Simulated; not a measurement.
Zn, configuration [Ar] 3d10 4s2. All-electron calculation, scalar-relativistic Kohn-Sham, LDA (Slater exchange, Perdew-Wang correlation), spin-polarised, spherical densities, point nucleus. Program: a radial shooting solver on a logarithmic mesh with Libxc functionals.

Unscreened Slater integrals over Kohn-Sham orbitals (eV). They are taken over the spin-up orbitals.

| integral | value |
|---|---|
| F0(4s,4s) | 9.3818 |
| F0(4s,3d) | 12.113 |
| G2(4s,3d) | 1.3271 |
| F0(4s,3p) | 12.367 |
| G1(4s,3p) | 0.59099 |
| F0(4s,3s) | 12.401 |
| G0(4s,3s) | 0.42496 |
| F0(3d,3d) | 28.262 |
| F2(3d,3d) | 12.706 |
| F4(3d,3d) | 7.8390 |
| F0(3d,3p) | 30.990 |
| F2(3d,3p) | 14.346 |
| G1(3d,3p) | 17.702 |
| G3(3d,3p) | 10.682 |
| F0(3d,3s) | 31.577 |
| G2(3d,3s) | 13.354 |
| F0(3p,3p) | 34.485 |
| F2(3p,3p) | 17.154 |
| F0(3p,3s) | 35.182 |
| G1(3p,3s) | 23.221 |
| F0(3s,3s) | 35.944 |

Cost: the run behind this needed 0.19 s of wall time on one thread (processor not recorded).
